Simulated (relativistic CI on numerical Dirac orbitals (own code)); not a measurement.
Level scheme of Rg LXX

Computed by Dirac-Coulomb-Breit CI, separate exchange-only KLI orbitals for each configuration, QED by a radiative potential, unscaled Slater integrals (own radial code, finite nucleus).

Configurations in the expansion (outside the closed core [Ar] 3d10): 4s2 4p6 4d6, 4s2 4p6 4d5 4f, 4s2 4p5 4d7, 4s2 4p4 4d8, 4s 4p6 4d7, 4s 4p6 4d6 4f, 4p6 4d8, 4s2 4p6 4d5 5s, 4s 4p5 4d8, 4s2 4p6 4d4 5s2, 4s2 4p6 4d5 5d, 4s2 4p4 4d7 5s, 4s2 4p6 4d5 6s, 4s 4p6 4d6 5s, 4s 4p6 4d5 5s2, 4p6 4d7 5s. Levels of other configurations are missing.

The lowest level is 4s2 4p6 4d6 3F_4, with 43 % of that term; Hund's rules for 4s2 4p6 4d6 give 5D with J = 4, of which the calculation keeps J, while another term leads.

| No. | Configuration | Term | J | E (Ry) | % | Landé g | Lifetime (s) | jj configuration (%) |
| --- | --- | --- | --- | --- | --- | --- | --- | --- |
| 1 | 4s2 4p6 4d6 | 3F | 4 | 0.0000 | 43 | 1.203 |  | 4d5/2^2 (100) |
| 2 | 4s2 4p6 4d6 | 3P | 2 | 0.4018 | 35 | 1.214 | 5.65e+01 | 4d5/2^2 (100) |
| 3 | 4s2 4p6 4d6 | 3P | 0 | 1.4397 | 60 |  | 1.26e-01 | 4d5/2^2 (99) |
| 4 | 4s2 4p6 4d6 | 5D | 3 | 10.5266 | 52 | 1.293 | 2.67e-08 | 4d3/2^3 4d5/2^3 (100) |
| 5 | 4s2 4p6 4d6 | 5D | 4 | 10.5519 | 47 | 1.185 | 3.11e-08 | 4d3/2^3 4d5/2^3 (100) |
| 6 | 4s2 4p6 4d6 | 5D | 1 | 10.7674 | 39 | 1.196 | 2.28e-08 | 4d3/2^3 4d5/2^3 (100) |
| 7 | 4s2 4p6 4d6 | 3G | 5 | 11.0048 | 63 | 1.126 | 1.42e-07 | 4d3/2^3 4d5/2^3 (100) |
| 8 | 4s2 4p6 4d6 | 3H | 6 | 11.0373 | 62 | 1.091 | 1.06e-04 | 4d3/2^3 4d5/2^3 (100) |
| 9 | 4s2 4p6 4d6 | 3F | 2 | 11.3341 | 46 | 1.013 | 5.00e-08 | 4d3/2^3 4d5/2^3 (100) |
| 10 | 4s2 4p6 4d6 | 3D | 3 | 11.4419 | 36 | 1.073 | 9.12e-08 | 4d3/2^3 4d5/2^3 (100) |
| 11 | 4s2 4p6 4d6 | 3P | 0 | 11.8322 | 51 |  | 3.73e-06 | 4d3/2^3 4d5/2^3 (99) |
| 12 | 4s2 4p6 4d6 | 3P | 1 | 12.1739 | 76 | 1.292 | 6.30e-08 | 4d3/2^3 4d5/2^3 (100) |
| 13 | 4s2 4p6 4d6 | 1G | 4 | 12.2000 | 51 | 1.050 | 2.63e-06 | 4d3/2^3 4d5/2^3 (100) |
| 14 | 4s2 4p6 4d6 | 3F | 3 | 12.2461 | 59 | 1.051 | 1.49e-07 | 4d3/2^3 4d5/2^3 (100) |
| 15 | 4s2 4p6 4d6 | 1D | 2 | 12.2696 | 32 | 1.113 | 4.71e-07 | 4d3/2^3 4d5/2^3 (99) |
| 16 | 4s2 4p6 4d6 | 5D | 2 | 21.3087 | 66 | 1.406 | 1.38e-08 | 4d3/2^2 4d5/2^4 (100) |
| 17 | 4s2 4p6 4d6 | 5D | 0 | 21.4141 | 67 |  | 1.22e-08 | 4d3/2^2 4d5/2^4 (100) |
| 18 | 4s2 4p6 4d6 | 3H | 4 | 21.6273 | 42 | 1.107 | 1.83e-08 | 4d3/2^2 4d5/2^4 (100) |
| 19 | 4s2 4p6 4d6 | 5D | 3 | 21.7428 | 39 | 1.199 | 1.87e-08 | 4d3/2^2 4d5/2^4 (99) |
| 20 | 4s2 4p6 4d6 | 3H | 5 | 21.8925 | 63 | 1.082 | 2.98e-08 | 4d3/2^2 4d5/2^4 (100) |
| 21 | 4s2 4p6 4d6 | 1I | 6 | 22.0905 | 62 | 1.050 | 5.39e-08 | 4d3/2^2 4d5/2^4 (100) |
| 22 | 4s2 4p6 4d6 | 3D | 1 | 22.2333 | 51 | 0.975 | 2.18e-08 | 4d3/2^2 4d5/2^4 (99) |
| 23 | 4s2 4p6 4d6 | 3F | 3 | 22.2339 | 44 | 0.995 | 2.68e-08 | 4d3/2^2 4d5/2^4 (100) |
| 24 | 4s2 4p6 4d6 | 1G | 4 | 22.4160 | 46 | 1.034 | 3.92e-08 | 4d3/2^2 4d5/2^4 (100) |
| 25 | 4s2 4p6 4d6 | 3F | 2 | 22.4689 | 35 | 1.050 | 3.39e-08 | 4d3/2^2 4d5/2^4 (100) |
| 26 | 4s2 4p6 4d6 | 3F | 2 | 23.0735 | 62 | 0.907 | 2.19e-08 | 4d3/2^2 4d5/2^4 (100) |
| 27 | 4s2 4p6 4d6 | 3F | 4 | 23.3769 | 62 | 1.152 | 3.68e-08 | 4d3/2^2 4d5/2^4 (100) |
| 28 | 4s2 4p6 4d6 | 1D | 2 | 24.1754 | 69 | 1.041 | 4.48e-08 | 4d3/2^2 4d5/2^4 (99) |
| 29 | 4s2 4p6 4d6 | 1S | 0 | 25.1120 | 75 |  | 3.69e-08 | 4d3/2^2 4d5/2^4 (99) |
| 30 | 4s2 4p6 4d5 4f | 3H° | 4 | 26.6483 | 22 | 1.019 | 5.06e-11 | 4d5/2 4f5/2 (99) |
| 31 | 4s2 4p6 4d5 4f | 3G° | 3 | 26.8414 | 21 | 1.037 | 4.77e-11 | 4d5/2 4f5/2 (99) |
| 32 | 4s2 4p6 4d5 4f | 3F° | 2 | 27.0471 | 25 | 1.007 | 2.69e-10 | 4d5/2 4f5/2 (99) |
| 33 | 4s2 4p6 4d5 4f | 3H° | 5 | 27.3434 | 19 | 1.039 | 5.22e-09 | 4d5/2 4f5/2 (98) |
| 34 | 4s2 4p6 4d5 4f | 3D° | 1 | 27.5090 | 26 | 1.059 | 3.23e-11 | 4d5/2 4f5/2 (98) |
| 35 | 4s2 4p6 4d5 4f | 3P° | 0 | 27.6271 | 47 |  | 1.60e-08 | 4d5/2 4f5/2 (99) |
| 36 | 4s2 4p6 4d5 4f | 3F° | 4 | 30.5800 | 27 | 1.167 | 6.45e-12 | 4d5/2 4f7/2 (96) |
| 37 | 4s2 4p6 4d5 4f | 3H° | 6 | 30.7167 | 31 | 1.172 | 8.38e-09 | 4d5/2 4f7/2 (98) |
| 38 | 4s2 4p6 4d5 4f | 3D° | 2 | 31.1092 | 22 | 1.176 | 4.34e-12 | 4d5/2 4f7/2 (90) |
| 39 | 4s2 4p6 4d5 4f | 3G° | 5 | 31.5289 | 24 | 1.148 | 1.27e-12 | 4d5/2 4f7/2 (85) |
| 40 | 4s2 4p6 4d5 4f | 3F° | 3 | 31.6857 | 19 | 1.148 | 1.79e-12 | 4d5/2 4f7/2 (89) |
| 41 | 4s2 4p6 4d6 | 3P | 1 | 32.4525 | 55 | 1.489 | 9.52e-09 | 4d3/2 4d5/2^5 (100) |
| 42 | 4s2 4p6 4d5 4f | 3D° | 1 | 32.6456 | 30 | 1.037 | 1.93e-12 | 4d5/2 4f7/2 (93) |
| 43 | 4s2 4p6 4d6 | 1G | 4 | 33.1322 | 32 | 1.032 | 1.45e-08 | 4d3/2 4d5/2^5 (100) |
| 44 | 4s2 4p6 4d6 | 1D | 2 | 33.3920 | 25 | 1.157 | 1.47e-08 | 4d3/2 4d5/2^5 (100) |
| 45 | 4s2 4p6 4d6 | 3F | 3 | 33.5259 | 35 | 1.064 | 1.51e-08 | 4d3/2 4d5/2^5 (100) |
| 46 | 4s2 4p5 4d7 | 5G° | 6 | 33.8899 | 54 | 1.235 | 2.58e-11 | 4p3/2^3 4d5/2^3 (98) |
| 47 | 4s2 4p5 4d7 | 3P° | 0 | 34.2843 | 59 |  | 2.43e-11 | 4p3/2^3 4d5/2^3 (98) |
| 48 | 4s2 4p5 4d7 | 3G° | 5 | 34.4190 | 39 | 1.201 | 1.78e-12 | 4p3/2^3 4d5/2^3 (85) |
| 49 | 4s2 4p5 4d7 | 3D° | 3 | 34.4789 | 44 | 1.209 | 2.95e-12 | 4p3/2^3 4d5/2^3 (89) |
| 50 | 4s2 4p5 4d7 | 3F° | 4 | 35.2337 | 46 | 1.243 | 2.74e-12 | 4p3/2^3 4d5/2^3 (87) |
| 51 | 4s2 4p5 4d7 | 3P° | 2 | 35.2338 | 31 | 1.249 | 2.63e-12 | 4p3/2^3 4d5/2^3 (88) |
| 52 | 4s2 4p5 4d7 | 3F° | 4 | 35.5027 | 37 | 1.196 | 2.00e-12 | 4p3/2^3 4d5/2^3 (78) |
| 53 | 4s2 4p5 4d7 | 3P° | 2 | 35.5458 | 28 | 1.201 | 1.71e-12 | 4p3/2^3 4d5/2^3 (83) |
| 54 | 4s2 4p5 4d7 | 3D° | 3 | 35.7098 | 26 | 1.235 | 1.19e-12 | 4p3/2^3 4d5/2^3 (64) |
| 55 | 4s2 4p5 4d7 | 3P° | 1 | 36.0816 | 19 | 1.284 | 1.40e-12 | 4p3/2^3 4d5/2^3 (59) |
| 56 | 4s2 4p5 4d7 | 3D° | 3 | 36.1297 | 45 | 1.214 | 3.01e-12 | 4p3/2^3 4d5/2^3 (87) |
| 57 | 4s2 4p5 4d7 | 1P° | 1 | 36.8399 | 24 | 1.039 | 1.90e-12 | 4p3/2^3 4d5/2^3 (71) |
| 58 | 4s2 4p6 4d5 4f | 3H° | 4 | 36.9236 | 21 | 1.041 | 7.43e-11 | 4d3/2^3 4d5/2^2 4f5/2 (98) |
| 59 | 4s2 4p6 4d5 4f | 3G° | 3 | 37.0119 | 21 | 1.040 | 2.42e-11 | 4d3/2^3 4d5/2^2 4f5/2 (97) |
| 60 | 4s2 4p6 4d5 4f | 7F° | 2 | 37.1277 | 22 | 1.019 | 2.80e-11 | 4d3/2^3 4d5/2^2 4f5/2 (98) |
| 61 | 4s2 4p6 4d5 4f | 3H° | 5 | 37.2632 | 24 | 1.002 | 6.15e-11 | 4d3/2^3 4d5/2^2 4f5/2 (99) |
| 62 | 4s2 4p6 4d5 4f | 3I° | 6 | 37.2666 | 30 | 0.991 | 9.08e-11 | 4d3/2^3 4d5/2^2 4f5/2 (99) |
| 63 | 4s2 4p6 4d5 4f | 3D° | 1 | 37.2708 | 24 | 0.942 | 5.67e-12 | 4d3/2^3 4d5/2^2 4f5/2 (87) |
| 64 | 4s2 4p6 4d5 4f | 5D° | 0 | 37.2865 | 32 |  | 4.00e-11 | 4d3/2^3 4d5/2^2 4f5/2 (97) |
| 65 | 4s2 4p6 4d5 4f | 3I° | 5 | 37.3903 | 19 | 1.069 | 1.27e-10 | 4d3/2^3 4d5/2^2 4f5/2 (98) |
| 66 | 4s2 4p6 4d5 4f | 5H° | 3 | 37.4411 | 22 | 0.933 | 1.31e-11 | 4d3/2^3 4d5/2^2 4f5/2 (97) |
| 67 | 4s2 4p6 4d5 4f | 3G° | 4 | 37.4969 | 21 | 1.063 | 3.13e-11 | 4d3/2^3 4d5/2^2 4f5/2 (99) |
| 68 | 4s2 4p6 4d5 4f | 5G° | 2 | 37.5234 | 44 | 0.759 | 1.13e-10 | 4d3/2^3 4d5/2^2 4f5/2 (98) |
| 69 | 4s2 4p6 4d5 4f | 3K° | 7 | 37.5396 | 31 | 1.019 | 3.07e-10 | 4d3/2^3 4d5/2^2 4f5/2 (98) |
| 70 | 4s2 4p6 4d5 4f | 3F° | 3 | 37.6732 | 24 | 1.050 | 7.46e-11 | 4d3/2^3 4d5/2^2 4f5/2 (99) |

Energies count from the lowest computed level; ° marks odd parity; lifetimes are radiative, by E1, M1, E2, M2 decay to levels of this space only. Filled j subshells are mostly left out of the jj labels.

The mean weight of the leading LS term, summed over parents, in these 70 levels is 40 %, and that of the leading jj configuration (from the same eigenvectors) 95 %, so jj coupling describes them better and the LS labels are nominal.

At this charge energies of transitions that change n are usually good to better than 1 %, and those within a shell (Δn = 0) to a few per cent.

LS names give the leading component of a level, which can be under half, so a name can repeat, a term be missing and a line seem to break the LS rules.

The run behind this took 1.7 s of wall time on one thread (processor not recorded).
